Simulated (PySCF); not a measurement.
Species: CH₉GeOPSi.
Atom-mapped SMILES: `[CH3:1][SiH2:2][O:3][GeH2:4][PH2:5]` (hydrogens: H6, H7, H8 on C1; H9, H10 on Si2; H11, H12 on Ge4; H13, H14 on P5)

Computed, not measured: core-valence-separated Tamm–Dancoff BHandHLYP/aug-pcX-1 (pcseg-1 on H, def2-SVPD on Si, def2-SVPD on Ge, def2-SVPD on P) in PySCF, non-relativistic, gas phase, PBE0-D3(BJ)/def2-SVP geometry. The energies are unshifted.

Give energies, oscillator strengths and core holes at the O K edge.

| E (eV) | f | core hole on | main final orbital |
| --- | --- | --- | --- |
| 531.36 | 0.0181 | O3 | LUMO+1 (48 %) |
| 533.06 | 0.0123 | O3 | spread |
| 533.38 | 0.0143 | O3 | LUMO+2 (39 %) |
| 533.51 | 0.0084 | O3 | spread |
| 533.80 | 0.0155 | O3 | LUMO+8 (33 %) |
| 534.20 | 0.0029 | O3 | spread |
| 534.37 | 0.0029 | O3 | LUMO+4 (36 %) |

The first line with a tenth or more of the strongest one's intensity is at 531.36 eV (f = 0.018), with the hole on O3 (oxygen bonded to Ge and Si). It is also the strongest listed.

List the carbon K-edge absorption lines.

```csv
E (eV),f,core hole on,main final orbital
285.03,0.0042,C1,LUMO+1 (41 %)
285.68,0.0218,C1,spread
285.79,0.0276,C1,spread
285.98,0.0134,C1,spread
286.56,0.0079,C1,LUMO (36 %)
286.68,0.0037,C1,LUMO+5 (31 %)
286.91,0.0193,C1,spread
```

The first line with a tenth or more of the strongest one's intensity is at 285.03 eV (f = 0.004), with the hole on C1 (Si-methyl carbon). The strongest listed is at 285.79 eV (f = 0.028; C1).

Roots within 0.03 eV whose holes lie on the same, on equivalent or on shared atoms are summed into one line, and the highest roots are left out, as the search may have cut off their partners. Final orbitals are the ground state's empty Kohn–Sham orbitals.

What is the summed oscillator strength of the listed O K lines, and their intensity-weighted mean energy?

Σf = 0.074 over 7 lines from 531.36 to 534.37 eV; the weighted mean is 533.01 eV. The strongest line holds 24 % of the sum.

Only the lowest roots of each edge were sought. Relativistic effects, spin–orbit coupling among them, are left out although an element past zinc is present.

Shape of the structure used: `[CH3:1][SiH2:2][O:3][GeH2:4][PH2:5]`: C1–Si2–O3–Ge4 -57°, Si2–O3–Ge4–P5 -55°, H–P5–Ge4–O3 53°, H–P5–Ge4–O3 -41°.

One conformer stands for the species.

The PySCF run behind this (14 atoms in its input) took 48 s on one thread (processor not recorded).
